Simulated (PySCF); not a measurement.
**Np⁵¹⁺: ionisation energy**

Np⁵¹⁺ [Kr] 4d6 [4d3/2^4 4d5/2^2, M_J = 4] → Np⁵²⁺ [Kr] 4d5 [4d3/2^4 4d5/2^1, M_J = 5/2], as a difference of total energies. Computed with PySCF 2.14 in an uncontracted even-tempered set (16 s from 7.7 bohr⁻², ratio 2.8; 14 p from 10 bohr⁻², ratio 2.8; 9 d from 10 bohr⁻², ratio 2.8; 3 f from 40 bohr⁻², ratio 3), with the two-component X2C-1e Hamiltonian. Correlated levels: [Ar] 3d10 frozen; the 90 highest virtual spinors dropped. "Screened" scales the spin-orbit matrix elements by Boettger's factors to mimic the two-electron term; Breit and QED terms are absent.

```json
{"method": "GHF (spin-free)", "ionisation energy (eV)": "2984.5"}
{"method": "GMP2 (spin-free)", "ionisation energy (eV)": "2984.9"}
{"method": "GHF (screened spin-orbit)", "ionisation energy (eV)": "2968.6"}
{"method": "GMP2 (screened spin-orbit)", "ionisation energy (eV)": "2968.3"}
```

Breit and QED terms and the two-electron picture change are absent.

The spin-free rows relax to the high-spin LS determinant and lack the spin-orbit shift.

The labels give the starting determinants; with spin-orbit coupling the two ends relaxed to ⟨J²⟩ = 20.00, ⟨L²⟩ = 13.71, ⟨S²⟩ = 2.89 and ⟨J²⟩ = 8.75, ⟨L²⟩ = 7.13, ⟨S²⟩ = 2.79.

For comparison: 2969 ± 4 eV (theoretical estimate listed by NIST; NIST Atomic Spectra Database, ionization energies).
